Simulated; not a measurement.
Relaxation of a periodic cell of 17 atoms, Si₁₆F (host Si, host structure diamond, interstitial F), cell charge -1, to a largest force component of 0.03 eV/Å in at most 60 steps.

The calculation used DFT PBEsol, scalar-relativistic, plane waves, PAW. Settings: PAW set soft_1, cutoff 420 eV, k mesh 2x2x2, gaussian smearing 0.05 eV, no spin polarisation.

```xyz
17
Lattice="0.0000 5.4300 5.4300 5.4300 0.0000 5.4300 5.4300 5.4300 0.0000" Properties=species:S:1:pos:R:3:forces:R:3
Si 0.000 0.000 0.000 0.00 0.18 0.04
Si 1.357 1.357 1.357 -0.19 0.20 -0.22
Si 2.715 2.715 0.000 -0.22 0.00 0.02
Si 4.072 4.072 1.357 -0.06 0.03 0.01
Si 2.715 0.000 2.715 -0.01 0.01 0.00
Si 4.072 1.357 4.072 0.20 0.16 0.17
Si 5.430 2.715 2.715 -0.02 0.04 0.16
Si 6.787 4.072 4.072 -0.17 -0.21 0.20
Si 0.000 2.715 2.715 0.01 -0.03 -0.15
Si 1.357 4.072 4.072 0.02 0.08 -0.06
Si 2.715 5.430 2.715 0.04 -0.02 0.00
Si 4.072 6.787 4.072 -0.08 -0.02 -0.03
Si 2.715 2.715 5.430 0.11 0.00 -0.01
Si 4.072 4.072 6.787 0.18 -0.17 -0.16
Si 5.430 5.430 5.430 0.00 -0.13 -0.03
Si 6.787 6.787 6.787 0.03 -0.05 0.07
F 5.362 8.175 5.432 0.17 -0.07 -0.01
```

Problem. Where does it end, and by what steps?

Solution. The run converged. Limits of this set-up: PAW files made for another functional, a small cell, in which the defect meets its images, charged cell in a uniform background, uncorrected. After 3 steps the energy has fallen by 0.025 eV; F17 moved furthest, 0.07 Å.

```
step  energy less start (eV)  largest force component (eV/Å)  accepted
   0                  0.0000                           0.218       yes
   1                 -0.0218                           0.074       yes
   2                 -0.0239                           0.035       yes
   3                 -0.0248                           0.003       yes
```

```xyz
17
Lattice="0.0000 5.4300 5.4300 5.4300 0.0000 5.4300 5.4300 5.4300 0.0000" Properties=species:S:1:pos:R:3
Si -0.004 0.011 0.000
Si 1.341 1.372 1.346
Si 2.701 2.717 0.000
Si 4.069 4.074 1.358
Si 2.710 0.002 2.715
Si 4.080 1.371 4.085
Si 5.426 2.716 2.724
Si 6.771 4.063 4.085
Si -0.004 2.717 2.706
Si 1.356 4.077 4.070
Si 2.713 5.430 2.714
Si 4.067 6.788 4.071
Si 2.719 2.717 5.430
Si 4.080 4.063 6.776
Si 5.426 5.423 5.431
Si 6.786 6.787 6.790
F 5.424 8.148 5.431
```

Whether the end is a true minimum wasn't checked by a vibrational analysis.

The run took 30 s on 1 thread of Arm Neoverse V2, with other jobs on the host, peak memory 0.54 GiB.
